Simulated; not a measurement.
`C[CH](O)[GaH2]` + CH₃OH → `C[O][GaH2]` + `CCO` at 700 K and 1 bar (ligand exchange at a Ga–C bond).

Computed with an electronic-structure code on PBE0-D4/def2-TZVP structures; ΔE is electronic, products minus reactants. CCSD(T)/CBS is the MP2 limit (def2-TZVPP, def2-QZVPP) plus CCSD(T) − MP2 in def2-TZVPP, frozen cores. This one scheme is used for every species. For Ga outer-core shells are correlated without core-valence functions, which leaves a few kJ/mol of doubt a bond. Scalar relativity is left out up to krypton. One conformer a species, not always the lowest. Close contacts that the SMILES don't draw, and that count in the energies: Ga···O 2.32 Å in `C[CH](O)[GaH2]`.

```csv
species,CCSD(T)/CBS energy (Eh),H − E (kJ/mol),S (J/(mol·K))
`C[CH](O)[GaH2]`,-2079.39695,292.9,448.7
CH₃OH,-115.61712,170.8,288.5
`C[O][GaH2]`,-2040.16771,201.4,387.4
`CCO`,-154.88256,262.0,346.5
```

H − E and S are ideal-gas, rigid-rotor, harmonic terms from PBE0-D4/def2-TZVP, for one conformer and one mirror image of each species. 1 Eh = 2625.50 kJ/mol, R = 8.31446 J/(mol·K).

Task: By hand: ΔE, ΔH, ΔS and ΔG.

Result: ΔE = (-2040.16771) + (-154.88256) − (-2079.39695) − (-115.61712) = -0.03620 Eh = -95.0 kJ/mol. Δ(H − E) = 201.4 + 262.0 − 292.9 − 170.8 = -0.3, so ΔH = -95.3 kJ/mol. ΔS = 387.4 + 346.5 − 448.7 − 288.5 = -3.3 J/(mol·K). ΔG = -95.3 − 700 × (-3.3)/1000 = -93.0 kJ/mol.

Task: By hand: the equilibrium constant, and the temperature at which ΔG would vanish if ΔH and ΔS stayed fixed.

Result: log₁₀ K = −ΔG/(RT ln 10) = 6.9. ΔG = 0 at ΔH/ΔS = 28879 K, far beyond where these terms or the molecules hold.

The number of gas molecules stays the same, so ΔS is small and ΔH decides. A doubt of 5 kJ/mol in ΔE shifts log₁₀ K by 0.4 here. Other conformers and mirror images would add mixing entropy, several J/(mol·K) or more a flexible species. These are equilibria of isolated gas molecules and say nothing of rates. Largest T1 diagnostic: 0.015 (customary marks: 0.02 for closed shells, 0.045 for open ones).

Wall-clock times of runs on species here (6 to 11 atoms): PBE0-D4/def2-TZVPP single point (4 runs), 1.2 to 4.9 s each on 2 threads; CCSD(T)/def2-TZVPP single point (4 runs), 6.5 s to 1.8 min each on 2 threads, plus one NVIDIA H100 GPU for one of the runs; PBE0-D4/def2-TZVP relaxation (4 runs), 6 to 65 s each on 2 threads, plus one NVIDIA H100 GPU for one of the runs; CCSD(T)/def2-QZVPP single point, 87 s on 2 threads. The processor was AMD EPYC 7R13 (where recorded). Some hosts and some GPUs were shared, and the program was a development build.
